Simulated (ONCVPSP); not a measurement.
# Pseudopotential generation for ytterbium (Yb): ONCV, PBE, scalar-relativistic.

ytterbium, optimised norm-conserving Vanderbilt (ONCV), made with ONCVPSP 4.0.1 (PBE, scalar-relativistic). Core [Kr] 4d10, reference 4f14 5s2 5p6 6s2. Waves: 5s+6s: rc 1.70 bohr, ncon 4, nbas 9, qcut 8.7 1/bohr, 2 projectors; 5p: rc 1.75 bohr, ncon 4, nbas 8, qcut 9 1/bohr, 2 projectors, debl 1.3 Ha; d scattering state at 0.04 Ha: rc 1.80 bohr, ncon 4, nbas 7, qcut 5 1/bohr, 2 projectors, debl 4 Ha; 4f: rc 0.85 bohr, ncon 3, nbas 8, qcut 20.5 1/bohr, 2 projectors, debl 3.6 Ha. Local part: polynomial inside 0.55 bohr (lpopt 5, dvloc0 3 Ha). Core correction: Teter function, fcfact 2.5, rcfact 1.15.

All-electron outer shells of the reference configuration (PBE, scalar-relativistic, ld1.x):

| shell | level (eV) | outermost node (bohr) | outermost maximum (bohr) |
| --- | --- | --- | --- |
| 5s | -54.92 | 0.58 | 1.07 |
| 5p | -27.42 | 0.62 | 1.24 |
| 6s | -3.92 | 1.47 | 3.28 |
| 4f | -3.01 | – | 0.49 |

Question: Does the generator finish with these settings?

Answer: No. ONCVPSP 4.0.1 stopped with "sratom123: lschfb convergence ERROR n,l,iter= 4 3 2": the all-electron bound-state solver failed for one shell.

Time and hardware: the ONCVPSP run behind this lasted 0.03 s of wall time on one thread (processor not recorded).
